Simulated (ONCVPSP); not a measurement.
Transferability test, ONCV potential for cobalt (Co)

```
Element                 : cobalt
Generator               : ONCVPSP 4.0.1
Type                    : optimised norm-conserving Vanderbilt (ONCV)
Functional              : PBEsol
Relativity              : fully relativistic
Frozen core             : [Ne]
Valence charge          : 17
Reference configuration : 3s2 3p6 3d7 4s2
Partial waves           : 3s+4s: rc 1.25 bohr, ncon 4, nbas 8, qcut 7.5 1/bohr, 3 projectors, debl 3 Ha; 3p: rc 1.20 bohr, ncon 4, nbas 8, qcut 14.1 1/bohr, 2 projectors, debl 2 Ha; 3d: rc 1.10 bohr, ncon 3, nbas 7, qcut 11.2 1/bohr, 2 projectors, debl 1.1 Ha
Local potential         : polynomial inside 1.00 bohr (lpopt 5, dvloc0 6 Ha)
Core correction         : none
```

Open shells are filled in proportion to 2j + 1.

In the p channel the program set the typed energies aside and used -2.384, 0.250 Ha (j = l + 1/2; the other j can differ).

Energies are relative to the spin-unpolarised reference configuration 3s2 3p6 3d7 4s2; without spin polarisation the order of configurations can differ from experiment.

```tsv
valence configuration	charge	ΔE all-electron (eV)	error AE − PS (meV)
3s2 3p6 3d7 4s1	+1	9.046	+0.9
3s2 3p6 3d7 4s0	+2	25.744	+4.7
3s2 3p6 3d6 4s0	+3	61.581	-1.0
3s2 3p5 3d7 4s2	+1	73.416	-5.9
```

Levels in the configuration 3s2 3p5 3d7 4s2:

```tsv
level	all-electron (eV)	pseudo (eV)
3s j=1/2	-118.749	-118.927
3p j=3/2	-81.301	-81.344
3p j=1/2	-83.204	-83.250
3d j=5/2	-23.533	-23.562
3d j=3/2	-23.750	-23.778
4s j=1/2	-14.666	-14.669
```

Timing: the ONCVPSP run behind this took 4.5 s on one thread (processor not recorded).
